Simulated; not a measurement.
Reactions of `[CH3][AlH][GeH2][CH3]`.

Program: an electronic-structure code. Geometries: PBE0-D4/def2-TZVP. ΔE: electronic, gas phase. CBS: MP2 limit from def2 TZ/QZ plus the TZ coupled-cluster correction, frozen cores. This one scheme is used for every species. Functionals use def2-TZVPP. For Ge, Se outer-core shells are correlated without core-valence functions, which leaves a few kJ/mol of doubt a bond. Scalar relativity is left out up to krypton. One conformer a species, not always the lowest. Close contacts that the SMILES don't draw, and that count in the energies: H···Al 1.94 Å in `B[Se][AlH][CH3]`.

| reaction | CCSD(T)/CBS(def2) (kJ/mol) |
| --- | --- |
| `[CH3][AlH][GeH2][CH3]` + `[SiH3]Cl` → `[CH3][GeH2][SiH2]Cl` + `[CH3][AlH2]` | 10 |
| `[CH3][AlH][GeH2][CH3]` + `N=C[SeH]` → `[CH3][AlH][C](=N)[SeH]` + `[CH3][GeH3]` | ? |
| `[CH3][AlH][GeH2][CH3]` + HCl → `[CH3][GeH2][AlH][Cl]` + CH₄ | -179 |
| `[CH3][AlH][GeH2][CH3]` + `C#N` → `[CH3][GeH2][AlH][C]#N` + CH₄ | -83 |
| `[CH3][AlH][GeH2][CH3]` + `O[SiH](F)O[SiH2]Cl` → `CO[SiH](F)O[SiH2]Cl` + `[CH3][AlH][GeH3]` | 85 |
| `[CH3][AlH][GeH2][CH3]` + H–F → `[CH3][GeH2][F]` + `[CH3][AlH2]` | ? |
| `[CH3][AlH][GeH2][CH3]` → `[CH3][AlH][CH3]` + `[GeH2]` | 182 |
| `[CH3][AlH][GeH2][CH3]` + `B[SeH]` → `B[Se][AlH][CH3]` + `[CH3][GeH3]` | ? |
| `[CH3][AlH][GeH2][CH3]` + H₂ → `[CH3][AlH2]` + `[CH3][GeH3]` | 7 |
| `[CH3][AlH][GeH2][CH3]` + CH₃SH → `[CH3][AlH][S]C` + `[CH3][GeH3]` | -94 |

(1) Fill in the missing values. (Best estimate.)

Largest T1 diagnostic: 0.014, for `C#N`.

## Answers

(1) The calculation gave: `[CH3][AlH][GeH2][CH3]` + `N=C[SeH]` → `[CH3][AlH][C](=N)[SeH]` + `[CH3][GeH3]`: +7.0 kJ/mol; `[CH3][AlH][GeH2][CH3]` + H–F → `[CH3][GeH2][F]` + `[CH3][AlH2]`: -33.9 kJ/mol; `[CH3][AlH][GeH2][CH3]` + `B[SeH]` → `B[Se][AlH][CH3]` + `[CH3][GeH3]`: -108.3 kJ/mol.

Wall-clock times of runs on species here (2 to 13 atoms): PBE0-D4/def2-TZVPP single point (24 runs), 0.05 to 4.2 s each on 2 to 4 threads, plus one NVIDIA H100 GPU for one of the runs; PBE0-D4/def2-TZVP vibrational analysis (18 runs), 0.15 s to 4.1 min each on 2 to 4 threads. They ran on various AMD EPYC, Arm Neoverse and Intel Xeon processors (where recorded). Some hosts and some GPUs were shared with other jobs. The program was a development build.
